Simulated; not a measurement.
Geometry optimisation of `O[Si]1([SeH])CN1`.

```yaml
crystal:
  periodic: [false, false, false]
  atoms:
    - {symbol: O, position_ang: [-1.983883, -0.566332, 0.130243]}
    - {symbol: Si, position_ang: [-0.491876, 0.189230, 0.017743]}
    - {symbol: Se, position_ang: [-0.777578, 2.422455, 0.421175]}
    - {symbol: C, position_ang: [0.791355, -0.692237, -0.971260]}
    - {symbol: N, position_ang: [1.001425, -0.486855, 0.515168]}
    - {symbol: H, position_ang: [-2.529443, -0.265903, 0.879557]}
    - {symbol: H, position_ang: [0.643456, 2.519353, 0.837278]}
    - {symbol: H, position_ang: [0.534667, -1.718412, -1.312458]}
    - {symbol: H, position_ang: [1.545155, -0.212154, -1.627234]}
    - {symbol: H, position_ang: [1.349921, -1.240345, 1.112887]}
basis:
  gaussian: {orbitals: def2-TZVP}
hamiltonian: {xc: pbe0, dispersion: d4}
relax: {f_tol: 0.005, max_steps: 150}
```

```sh
$ dft run in.yaml --threads 4 --pin off --events-out ev --progress --plain --max-ram 10444MiB
```

Output, abridged:

```
Functional definition: PBE0
mean field -77870.03164407 eV, -2861.6708807165 hartree, gradient 2.2e-5 eV, S^2 0.000000; 0 other end points of the search recorded, 0 dependent functions left out
relax step   1: F+E_penalty+E_count = -77870.24866672 eV  Δ(F+E_penalty+E_count) = +0.000e0 eV  max|allowed force component| = 8.132e-1 eV/Å  Δτ_max = 0.0000 Å  (30 SCF iters, accepted)
mean field -77870.09548636 eV, -2861.6732268772 hartree, gradient 1.1e-5 eV, S^2 0.000000; 0 other end points of the search recorded, 0 dependent functions left out
relax step   2: F+E_penalty+E_count = -77870.31412768 eV  Δ(F+E_penalty+E_count) = -6.546e-2 eV  max|allowed force component| = 6.741e-1 eV/Å  Δτ_max = 0.0367 Å  (33 SCF iters, accepted)
mean field -77870.11232960 eV, -2861.6738458548 hartree, gradient 1.1e-5 eV, S^2 0.000000; 0 other end points of the search recorded, 0 dependent functions left out
relax step   3: F+E_penalty+E_count = -77870.33185389 eV  Δ(F+E_penalty+E_count) = -1.773e-2 eV  max|allowed force component| = 1.005e-1 eV/Å  Δτ_max = 0.0341 Å  (32 SCF iters, accepted)
mean field -77870.11356200 eV, -2861.6738911446 hartree, gradient 1.0e-5 eV, S^2 0.000000; 0 other end points of the search recorded, 0 dependent functions left out
relax step   4: F+E_penalty+E_count = -77870.33309543 eV  Δ(F+E_penalty+E_count) = -1.242e-3 eV  max|allowed force component| = 7.269e-2 eV/Å  Δτ_max = 0.0166 Å  (34 SCF iters, accepted)
mean field -77870.11455917 eV, -2861.6739277900 hartree, gradient 1.0e-5 eV, S^2 0.000000; 0 other end points of the search recorded, 0 dependent functions left out
relax step   5: F+E_penalty+E_count = -77870.33405910 eV  Δ(F+E_penalty+E_count) = -9.637e-4 eV  max|allowed force component| = 4.291e-2 eV/Å  Δτ_max = 0.0089 Å  (34 SCF iters, accepted)
mean field -77870.11519639 eV, -2861.6739512077 hartree, gradient 1.0e-5 eV, S^2 0.000000; 0 other end points of the search recorded, 0 dependent functions left out
relax step   6: F+E_penalty+E_count = -77870.33464112 eV  Δ(F+E_penalty+E_count) = -5.820e-4 eV  max|allowed force component| = 2.581e-2 eV/Å  Δτ_max = 0.0373 Å  (33 SCF iters, accepted)
mean field -77870.11535688 eV, -2861.6739571053 hartree, gradient 1.0e-5 eV, S^2 0.000000; 0 other end points of the search recorded, 0 dependent functions left out
relax step   7: F+E_penalty+E_count = -77870.33484472 eV  Δ(F+E_penalty+E_count) = -2.036e-4 eV  max|allowed force component| = 1.157e-2 eV/Å  Δτ_max = 0.0110 Å  (34 SCF iters, accepted)
mean field -77870.11538749 eV, -2861.6739582304 hartree, gradient 1.0e-5 eV, S^2 0.000000; 0 other end points of the search recorded, 0 dependent functions left out
relax step   8: F+E_penalty+E_count = -77870.33488370 eV  Δ(F+E_penalty+E_count) = -3.898e-5 eV  max|allowed force component| = 9.332e-3 eV/Å  Δτ_max = 0.0041 Å  (35 SCF iters, accepted)
mean field -77870.11539751 eV, -2861.6739585987 hartree, gradient 1.0e-5 eV, S^2 0.000000; 0 other end points of the search recorded, 0 dependent functions left out
relax step   9: F+E_penalty+E_count = -77870.33491959 eV  Δ(F+E_penalty+E_count) = -3.589e-5 eV  max|allowed force component| = 9.638e-3 eV/Å  Δτ_max = 0.0076 Å  (35 SCF iters, accepted)
mean field -77870.11540448 eV, -2861.6739588546 hartree, gradient 1.0e-5 eV, S^2 0.000000; 0 other end points of the search recorded, 0 dependent functions left out
relax step  10: F+E_penalty+E_count = -77870.33493578 eV  Δ(F+E_penalty+E_count) = -1.619e-5 eV  max|allowed force component| = 6.866e-3 eV/Å  Δτ_max = 0.0044 Å  (35 SCF iters, accepted)
mean field -77870.11528956 eV, -2861.6739546316 hartree, gradient 1.0e-5 eV, S^2 0.000000; 0 other end points of the search recorded, 0 dependent functions left out
relax step  11: F+E_penalty+E_count = -77870.33481480 eV  Δ(F+E_penalty+E_count) = +1.210e-4 eV  max|allowed force component| = 3.107e-2 eV/Å  Δτ_max = 0.0072 Å  (34 SCF iters, rejected (line search))
mean field -77870.11542155 eV, -2861.6739594819 hartree, gradient 1.0e-5 eV, S^2 0.000000; 0 other end points of the search recorded, 0 dependent functions left out
relax step  12: F+E_penalty+E_count = -77870.33494647 eV  Δ(F+E_penalty+E_count) = -1.069e-5 eV  max|allowed force component| = 6.115e-3 eV/Å  Δτ_max = 0.0035 Å  (35 SCF iters, accepted)
mean field -77870.11542736 eV, -2861.6739596956 hartree, gradient 1.0e-5 eV, S^2 0.000000; 0 other end points of the search recorded, 0 dependent functions left out
relax step  13: F+E_penalty+E_count = -77870.33494850 eV  Δ(F+E_penalty+E_count) = -2.031e-6 eV  max|allowed force component| = 6.761e-3 eV/Å  Δτ_max = 0.0017 Å  (35 SCF iters, accepted)
mean field -77870.11539573 eV, -2861.6739585330 hartree, gradient 1.0e-5 eV, S^2 0.000000; 0 other end points of the search recorded, 0 dependent functions left out
relax step  14: F+E_penalty+E_count = -77870.33493267 eV  Δ(F+E_penalty+E_count) = +1.583e-5 eV  max|allowed force component| = 9.739e-3 eV/Å  Δτ_max = 0.0039 Å  (34 SCF iters, rejected (line search))
mean field -77870.11543180 eV, -2861.6739598586 hartree, gradient 1.0e-5 eV, S^2 0.000000; 0 other end points of the search recorded, 0 dependent functions left out
relax step  15: F+E_penalty+E_count = -77870.33495252 eV  Δ(F+E_penalty+E_count) = -4.017e-6 eV  max|allowed force component| = 5.609e-3 eV/Å  Δτ_max = 0.0019 Å  (35 SCF iters, accepted)
mean field -77870.11542780 eV, -2861.6739597117 hartree, gradient 1.0e-5 eV, S^2 0.000000; 0 other end points of the search recorded, 0 dependent functions left out
relax step  16: F+E_penalty+E_count = -77870.33495426 eV  Δ(F+E_penalty+E_count) = -1.747e-6 eV  max|allowed force component| = 7.653e-4 eV/Å  Δτ_max = 0.0007 Å  (34 SCF iters, accepted)
mean field -77870.11542780 eV, -2861.6739597117 hartree, gradient 1.0e-5 eV, S^2 0.000000; 1 other end points of the search recorded, 0 dependent functions left out
Total energy: -77870.33498418 eV, -2861.6820282599 hartree
Atom 0 at    -1.934839    -0.561887     0.169834 Å, force     0.000025    -0.000153    -0.000399 eV/Å
Atom 1 at    -0.475404     0.164673     0.038942 Å, force    -0.000038    -0.000459    -0.000330 eV/Å
Atom 2 at    -0.777529     2.371870     0.419806 Å, force    -0.000329    -0.000003    -0.000196 eV/Å
Atom 3 at     0.780759    -0.669131    -0.968415 Å, force     0.000178    -0.000598     0.000750 eV/Å
Atom 4 at     0.989908    -0.501048     0.526545 Å, force     0.000479     0.000098    -0.000193 eV/Å
Atom 5 at    -2.522896    -0.244047     0.857591 Å, force    -0.000342     0.000153     0.000491 eV/Å
Atom 6 at     0.638177     2.530081     0.771509 Å, force     0.000472     0.000059     0.000233 eV/Å
Atom 7 at     0.546181    -1.678453    -1.309885 Å, force     0.000069     0.000765    -0.000244 eV/Å
Atom 8 at     1.534695    -0.183351    -1.583683 Å, force    -0.000279    -0.000166     0.000027 eV/Å
Atom 9 at     1.304147    -1.279907     1.080856 Å, force    -0.000236     0.000303    -0.000138 eV/Å
Dipole moment:    -0.056552    -0.106743     0.227907 e Å
```

It took 78 s on 4 threads of an Arm Neoverse V1 on a shared host, with 0.64 GiB of host memory at the peak.
